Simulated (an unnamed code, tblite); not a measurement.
Removing an electron: Sn(vinyl)(NHEt)3 (C8H21N3Sn). Charge 0, multiplicity 1. Geometry: PBE-D4/def2-SVP. The unnamed code, gas phase; energy differences of separate SCF runs; the oxidised species was run as a doublet alone.

```xyz
33

Sn   -0.0057    0.0612    0.0583
C     0.4352    1.4544    1.6445
C     1.2333    2.5115    1.4006
H     0.0157    1.2978    2.6548
H     1.6688    2.6859    0.4004
H     1.4890    3.2464    2.1867
N     0.5831    1.0613   -1.6519
C     0.7930    0.3087   -2.8842
C    -0.4779   -0.1583   -3.6038
H     0.0364    1.9160   -1.8169
H     1.4034    0.9262   -3.5851
H     1.4134   -0.5791   -2.6347
H    -1.0516   -0.8710   -2.9724
H    -0.2430   -0.6742   -4.5589
H    -1.1452    0.6983   -3.8398
N    -1.9385   -0.7019    0.1186
C    -2.8102   -0.3546    1.2366
C    -3.3522    1.0806    1.2525
H    -2.4184   -0.5538   -0.7792
H    -3.6710   -1.0658    1.2556
H    -2.2595   -0.5499    2.1853
H    -2.5234    1.8187    1.3104
H    -4.0284    1.2563    2.1163
H    -3.9277    1.2954    0.3264
N     1.1466   -1.6449   -0.0513
C     2.4971   -1.6761    0.4971
C     2.5978   -1.7365    2.0263
H     0.5933   -2.4611    0.2389
H     3.0411   -2.5497    0.0640
H     3.0457   -0.7815    0.1260
H     2.1416   -0.8358    2.4896
H     3.6534   -1.7973    2.3667
H     2.0647   -2.6273    2.4226
```

In the def2 sets Sn takes a core potential; there is no spin–orbit coupling. The xTB rows come from tblite. Single mean-field runs in def2-TZVP are fitted with def2-universal-jkfit.

| level | −HOMO (eV) | vertical IE (eV) | −LUMO (eV) | HOMO–LUMO gap (eV) |
| --- | --- | --- | --- | --- |
| GFN1-xTB | 10.36 | 12.73 | 7.32 | 3.04 |
| PBE0-D4/def2-TZVP | 6.17 | 7.66 | 0.52 | 5.65 |

Task: Estimate the rows for GFN2-xTB, r2SCANh-D4/def2-TZVP.

Result: 
```
               level  −HOMO (eV)  vertical IE (eV)  −LUMO (eV)  HOMO–LUMO gap (eV)
            GFN2-xTB        9.50             11.89        6.51                3.00
r2SCANh-D4/def2-TZVP        5.60              7.46        0.95                4.65
```

Relaxing the oxidised species (PBE-D4/def2-SVP) changes its energy by -0.49 eV at PBE0-D4/def2-TZVP, so the adiabatic ionisation energy to this nearest minimum is 7.17 eV.  Run but left out: PBE-D4/def2-TZVP (charge +1 doublet: an occupied level 0.04 eV above an empty one).  Raw xTB energy differences between charge states are shifted by several eV; the methods need an empirical correction for them.

Wall-clock times with 33 atoms in the input: PBE0-D4/def2-TZVP single point in the unnamed code (3 runs), 4.8 to 11 s each on one NVIDIA H100 GPU, with 2 threads; r2SCANh-D4/def2-TZVP single point in the unnamed code (2 runs), 7.5 to 8.5 s each on one NVIDIA H100 GPU, with 2 threads. They ran on 2 threads of AMD EPYC 7R13, plus one NVIDIA H100 GPU. The hosts and some GPUs were shared, and the unnamed code was a development build.
